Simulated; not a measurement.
The neptunium ion Np2+, configuration [Rn] 5f5 (the NIST ground configuration). Method: Dirac Kohn-Sham, RPBE, spin-unpolarised, spherical densities, point nucleus; open shells fill j = l - 1/2 first; computed with a radial shooting solver on a logarithmic mesh with Libxc functionals.

Unscreened Slater integrals over Kohn-Sham orbitals (hartree). Large and small components are both included. Empty in this configuration: 7s1/2.

\begin{tabular}{lr}
integral & value \\ \hline
F0(5f5/2,5f5/2) & 0.63593 \\
F2(5f5/2,5f5/2) & 0.30659 \\
F4(5f5/2,5f5/2) & 0.19683 \\
F0(5f5/2,6p3/2) & 0.53003 \\
F2(5f5/2,6p3/2) & 0.23880 \\
G2(5f5/2,6p3/2) & 0.16936 \\
G4(5f5/2,6p3/2) & 0.12240 \\
F0(5f5/2,6p1/2) & 0.58085 \\
G2(5f5/2,6p1/2) & 0.21672 \\
F0(5f5/2,6s1/2) & 0.62116 \\
G3(5f5/2,6s1/2) & 0.20501 \\
F0(5f5/2,7s1/2) & 0.31050 \\
G3(5f5/2,7s1/2) & 0.025501 \\
F0(6p3/2,6p3/2) & 0.48099 \\
F2(6p3/2,6p3/2) & 0.26306 \\
F0(6p3/2,6p1/2) & 0.51166 \\
G2(6p3/2,6p1/2) & 0.26334 \\
F0(6p3/2,6s1/2) & 0.53335 \\
G1(6p3/2,6s1/2) & 0.31304 \\
F0(6p3/2,7s1/2) & 0.30112 \\
G1(6p3/2,7s1/2) & 0.038503 \\
F0(6p1/2,6p1/2) & 0.55196 \\
F0(6p1/2,6s1/2) & 0.58155 \\
G1(6p1/2,6s1/2) & 0.39855 \\
F0(6p1/2,7s1/2) & 0.30667 \\
G1(6p1/2,7s1/2) & 0.022906 \\
F0(6s1/2,6s1/2) & 0.61797 \\
F0(6s1/2,7s1/2) & 0.31063 \\
G0(6s1/2,7s1/2) & 0.013679 \\
F0(7s1/2,7s1/2) & 0.25047 \\
\end{tabular}

Time and hardware: the run behind this took 0.31 s of wall time on one thread (processor not recorded).
